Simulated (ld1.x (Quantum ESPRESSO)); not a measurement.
# revPBE ultrasoft dataset for rubidium (Rb), non-relativistic all-electron reference.

| Quantity | Value |
| --- | --- |
| Element | Rb |
| Generator | ld1.x (Quantum ESPRESSO) 7.5 |
| Type | ultrasoft |
| Functional | revPBE |
| Relativity | non-relativistic |
| Frozen core | [Ar] 3d10 |
| Valence charge | 9 |
| Reference configuration | 4s2 4p6 5s1 5p0 |
| Partial waves | 4s (bound): rcut 0.50, rcutus 0.60 bohr; 5s (bound): rcut 0.50, rcutus 0.60 bohr; 4p (bound): rcut 2.70, rcutus 3.60 bohr; 5p (bound, empty): rcut 2.70, rcutus 3.60 bohr; 4d channel at -0.1 Ry: rcut 2.15, rcutus 2.55 bohr; 4d channel at 1.55 Ry: rcut 2.15, rcutus 2.55 bohr |
| Local potential | all-electron potential smoothed inside 2.70 bohr (lloc = -2) |
| Core correction | none |
| Augmentation charge | PSQ, inside the norm-conserving radii |

All-electron outer shells of the reference configuration (revPBE, non-relativistic, ld1.x):

| shell | level (eV) | outermost node (bohr) | outermost maximum (bohr) |
| --- | --- | --- | --- |
| 4s | -30.84 | 0.63 | 1.29 |
| 4p | -16.06 | 0.65 | 1.44 |
| 5s | -2.15 | 1.82 | 4.60 |
| 5p | -0.79 | 2.21 | 6.21 |

(1) Is a potential produced?

## Answers

(1) No. ld1.x (Quantum ESPRESSO) 7.5 stopped with "chargeps: negative rho": the pseudo-density turned negative during the self-consistent test, most likely because a state had been found with a wrong node count and its wave set to zero before. The 4s radius of 0.60 bohr lies inside the outermost node of the all-electron wave at 0.63 bohr. Before that it printed "Warning: n=1, l=0 expected 0 nodes, found 1".

Time and hardware: the run behind this lasted 0.37 s of wall time on one thread (processor not recorded).
